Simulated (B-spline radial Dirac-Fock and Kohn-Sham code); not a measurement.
# Photoemission from Cf⁵⁺ at 7400 eV, detector at θ = 30°, φ = 0°

System: californium as Cf⁵⁺ in the configuration 1s2 2s2 2p6 3s2 3p6 3d10 4s2 4p6 4d10 4f14 5s2 5p6 5d10 5f7 6s2 6p6. These are calculated numbers from a radial finite-basis atomic code; the model is Dirac-Hartree-Slater photoionisation with a Latter tail; cross sections with all multipoles, angular parameters from the dipole term and its interference with E2. Thresholds are orbital energies of the model. For linearly polarised light dσ/dΩ = σ/(4π) [1 + β P₂(cos θ) + (δ + γ cos²θ) sin θ cos φ], with θ from the polarisation vector and φ the angle between the beam and the projection of the electron momentum on the plane normal to the polarisation. The dipole factor is 1 + βP₂ and the non-dipole term is the rest of the bracket. Open shells are filled statistically over j.

The run's input, task.json:

```json
{"items": [{
  "Z": 98,
  "q": 5,
  "cfg": [[1, 0, 2], [2, 0, 2], [2, 1, 6], [3, 0, 2], [3, 1, 6], [3, 2, 10], [4, 0, 2], [4, 1, 6], [4, 2, 10], [4, 3, 14], [5, 0, 2], [5, 1, 6], [5, 2, 10], [5, 3, 7], [6, 0, 2], [6, 1, 6]],
  "A": 251,
  "rrms": 5.8435,
  "do": "xps",
  "hv": [56.9, 62.6, 156.0, 220.0, 270.0, 297.0, 300, 328.0, 400, 438.0, 454.0, 1000, 1253.6, 1486.9, 1500.0, 1750.0, 1890.0, 2630.0, 2680.0, 2984.4, 3240.0, 3690.0, 3800.0, 3890.0, 4000, 5650.0, 6000, 6870.0, 7160.0, 7400.0]
}]}
```

Command: `python xray2_run.py task.json out`

| subshell | threshold (eV) | σ (kb) | β | γ | δ | dipole factor | non-dipole term | dσ/dΩ (kb/sr) |
| --- | --- | --- | --- | --- | --- | --- | --- | --- |
| 3s | 6805.8 | 8.27 | 1.62 | 1.83 | 0.003 | 2.013 | +0.688 | 1.78 |
| 3p1/2 | 6424.9 | 12.6 | 1.19 | 0.72 | 0.097 | 1.745 | +0.317 | 2.06 |
| 3p3/2 | 5176.5 | 31.3 | 1.39 | 0.04 | 0.019 | 1.867 | +0.023 | 4.71 |
| 3d3/2 | 4564.8 | 37.3 | 1.15 | -0.04 | 0.086 | 1.721 | +0.027 | 5.18 |
| 3d5/2 | 4320.2 | 48.2 | 1.22 | 0.14 | 0.078 | 1.761 | +0.092 | 7.11 |
| 4s | 1861.6 | 3.02 | 1.72 | 0.37 | -0.008 | 2.075 | +0.137 | 0.532 |
| 4p1/2 | 1683.1 | 4.03 | 1.68 | 0.02 | -0.015 | 2.049 | +0.001 | 0.658 |
| 4p3/2 | 1345.3 | 8.53 | 1.70 | -0.04 | 0.015 | 2.060 | -0.009 | 1.39 |
| 4d3/2 | 1059.1 | 7.45 | 1.42 | 0.49 | 0.084 | 1.889 | +0.225 | 1.25 |
| 4d5/2 | 998.0 | 9.66 | 1.34 | 0.62 | 0.079 | 1.834 | +0.271 | 1.62 |
| 4f5/2 | 619.7 | 2.34 | 0.98 | 1.22 | 0.263 | 1.610 | +0.590 | 0.410 |
| 4f7/2 | 602.8 | 2.82 | 0.93 | 1.25 | 0.269 | 1.583 | +0.604 | 0.492 |
| 5s | 483.2 | 0.882 | 1.74 | 0.21 | -0.008 | 2.085 | +0.075 | 0.152 |
| 5p1/2 | 409.4 | 1.09 | 1.72 | 0.01 | -0.015 | 2.073 | -0.003 | 0.179 |
| 5p3/2 | 322.2 | 2.19 | 1.74 | -0.01 | 0.016 | 2.086 | +0.006 | 0.364 |
| 5d3/2 | 212.4 | 1.58 | 1.46 | 0.58 | 0.080 | 1.910 | +0.256 | 0.272 |
| 5d5/2 | 199.1 | 2.03 | 1.34 | 0.69 | 0.077 | 1.839 | +0.298 | 0.344 |
| 5f5/2 | 76.70 | 0.164 | 0.97 | 1.24 | 0.255 | 1.606 | +0.592 | 0.0287 |
| 5f7/2 | 74.53 | 0.195 | 0.92 | 1.26 | 0.262 | 1.577 | +0.605 | 0.0339 |
| 6s | 123.8 | 0.202 | 1.74 | 0.18 | -0.008 | 2.088 | +0.062 | 0.0345 |
| 6p1/2 | 99.90 | 0.220 | 1.72 | 0.01 | -0.015 | 2.077 | -0.002 | 0.0364 |
| 6p3/2 | 82.87 | 0.417 | 1.75 | 0.00 | 0.017 | 2.092 | +0.009 | 0.0697 |
